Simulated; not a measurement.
Initial-state core-level shifts of the rutherfordium ion Rf+ when its valence configuration changes from [Rn] 5f14 6d1 7s2. All-electron calculation, non-relativistic Kohn-Sham, PBE, spin-polarised, spherical densities, point nucleus; open shells are filled with parallel spins first (spin-orbit coupling, left out, can overturn this in heavy ions); relativity is left out, which matters for an element this heavy. Program: a radial shooting solver on a logarithmic mesh with Libxc functionals. Shifts are changes of the shell-averaged eigenvalues in eV (positive: less bound); the change of the density at the nucleus, which sets a Mossbauer isomer shift, is in e/bohr^3, on a base of 8.153e+05.

valence	2s	3d	4d	5p	density at nucleus
5f14 6d2 7s1	+3.077	+3.057	+3.042	+3.044	-19.45
5f14 6d0.5 7s2 7p0.5	-2.067	-2.054	-2.045	-2.043	+3.69
5f14 6d1.5 7s1 7p0.5	+1.109	+1.097	+1.088	+1.089	-17.46
5f12 6d1 7s2 7p2	-24.839	-25.507	-25.025	-23.323	+53.65
5f14 6d1 7s1 7p1	-0.878	-0.880	-0.881	-0.880	-15.37
5f14 7s2 7p1	-4.135	-4.108	-4.089	-4.083	+7.56
5f13 6d2 7s2	-7.974	-8.323	-8.137	-7.389	+18.06
5f13 6d1 7s2 7p1	-12.233	-12.554	-12.345	-11.580	+26.07
5f14 7s1 7p2	-4.887	-4.862	-4.846	-4.839	-10.67

Time and hardware: 10 timed runs behind this took 0.29 to 0.32 s of wall time each (median 0.32 s), on one thread (processor not recorded).
